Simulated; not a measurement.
Values are calculated unless marked as measured or tabulated.
Correlation energies from several functionals, in hartree. Species: Hg [Hg]; Xe [Xe]; Ba [Xe] 6s2; Mo [Kr] 4d5 5s1; No+ [Rn] 5f14 7s1. Level of theory: non-relativistic Kohn-Sham, exchange-only LDA, spin-polarised, spherical densities, point nucleus (a radial shooting solver on a logarithmic mesh with Libxc functionals). Every spin shell is full or empty, so the densities are truly spherical. Functionals are evaluated on that one density, not self-consistently.

| functional | Hg | Xe | Ba | Mo | No+ |
|---|---|---|---|---|---|
| PW92 | -8.3188 | -5.1757 | -5.3535 | -3.8107 | -10.933 |
| VWN5 | -8.3525 | -5.1976 | -5.3760 | -3.8283 | -10.976 |
| Wigner | -4.3252 | -2.8807 | -2.9685 | -2.0703 | -5.4693 |
| PBEsol | -5.4844 | -3.2925 | -3.3996 | -2.3647 | -7.3320 |
| LYP | -4.3429 | -2.7448 | -2.8313 | -1.9968 | -5.6231 |
| P86 | -5.5063 | -3.3047 | -3.4192 | -2.3579 | -7.3702 |
| PW91 | -5.2536 | -3.1437 | -3.2455 | -2.2504 | -7.0456 |
| SCAN | -4.9435 | -2.9059 | -3.0160 | -2.0843 | -6.6605 |
| r2SCAN | -4.9593 | -2.9246 | -3.0352 | -2.1020 | -6.6662 |
| Tao-Mo | -4.7892 | -2.8146 | -2.9067 | -1.9932 | -6.4713 |

Run times: 5 timed runs behind this took 0.17 to 0.26 s of wall time each (median 0.19 s), on one thread (processor not recorded).
